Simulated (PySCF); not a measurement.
# CH10GeO2Si2

CH10GeO2Si2 is a small molecule, neutral, singlet. The structure, one conformer, was relaxed in the gas phase by PBE0-D3(BJ)/def2-SVP. No frequency run checks that it is a minimum.

SMILES: [SiH3]O[CH]([GeH3])O[SiH3]

```xyz
16

C     0.353    0.462   -0.532
O    -0.261    0.917    0.638
Si   -1.848    1.480    0.659
O    -0.298   -0.656   -1.057
Si   -0.523   -2.144   -0.313
Ge    2.280    0.190   -0.093
H     0.285    1.237   -1.320
H    -1.983    2.276    1.908
H    -2.835    0.361    0.671
H    -2.078    2.333   -0.548
H     0.796   -2.735    0.065
H    -1.197   -2.991   -1.331
H    -1.375   -2.031    0.907
H     2.991   -0.511   -1.265
H     2.906    1.576    0.141
H     2.411   -0.657    1.183
```
(Å; atoms numbered from 1)

Shieldings: GIAO PBE0/pcSseg-1. Shifts are against computed references at the same level: C TMS (σ 184.4 ppm), H TMS (σ 31.27 ppm), Si TMS (σ 352.0 ppm). Core levels by delta-SCF with SCAN, pcX-2 on the ionised atom and pcseg-1 elsewhere, spin-free X2C (2p3/2 is the spin-free 2p value less a third of a first-order spin-orbit splitting); from the vacuum level, for chosen atoms.

Question: Give the NMR and core-level values of the distinct atoms.

Answer: 
```tsv
atoms	bonded to	σ (ppm)	δ (ppm)	core level (eV)
C1	1 Ge + 2 O + 1 H	84.2	100.2	1s 293.33
O2	1 C + 1 Si	258.0	-	1s 538.12
Si3	1 O + 3 H	377.2	-25.3	2p3/2 107.48
O4	1 C + 1 Si	255.9	-	1s 538.10
Si5	1 O + 3 H	390.2	-38.2	2p3/2 107.52
Ge6	1 C + 3 H	1566.2	-	-
H7	1 C	25.70	5.57	-
H8 H9 H10	1 Si	26.41	4.85	-
H11 H12 H13	1 Si	26.34	4.93	-
H14 H15 H16	1 Ge	27.22	4.05	-
```

Values are those of this one static structure, with the three H of a rotating XH3 group averaged; atoms that internal rotation interchanges would show their mean in an NMR spectrum.

Question: By CAM-B3LYP/def2-SVPD (TDDFT singlets, Tamm-Dancoff triplets, ionisation by delta-SCF), where does absorption start, and what does vertical ionisation take?

Answer: The lowest singlet lies at 6.67 eV (f 0.004), the strongest of the first 6 at 7.64 eV (f 0.202), the lowest triplet at 6.36 eV; vertical ionisation takes 9.55 eV.

Shieldings and excitations lack spin-orbit coupling, which matters at and next to atoms heavier than Zn.

Run times: 3 timed runs behind this (inputs of 16 atoms) took 35 s to 3.4 min of wall time each, on one thread of Arm Neoverse V1. Of these: PBE0/pcSseg-1 NMR shielding, 35 s; TDDFT CAM-B3LYP/def2-SVPD, 3.4 min. This isn't a like-for-like benchmark. The hosts were shared with other jobs.
